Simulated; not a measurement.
The gradient vanishes at this geometry of [SnH5]− (point group C4v).

```xyz
6

Sn     0.0000     0.0000    -0.0328
H      0.0000     0.0000     1.7230
H      1.8050     0.0000    -0.4226
H      0.0000     1.8050    -0.4226
H     -1.8050     0.0000    -0.4226
H      0.0000    -1.8050    -0.4226
```
Charge -1, spin multiplicity 1.

Is this stationary point a minimum or a saddle point for PBE/def2-TZVPD with def2 ECPs, restricted? Give the evidence from the Hessian.

First-order saddle, 305i cm⁻¹. Harmonic wavenumbers (cm⁻¹): 305i, 652, 670, 670, 793, 793, 989, 1118, 1374, 1374, 1555, 1722. The lowest imaginary mode moves mainly H4, H3, H6, H5. Stepping along it and relaxing lowers the energy by 7.61 kJ/mol: the bonds are kept, in a shape that is trigonal bipyramidal (that point against this one: H–Sn 1.79/1.89 against 1.76/1.85 Å; sorted bond angles differing by up to 36°), and the point group is then D3h (minimum).
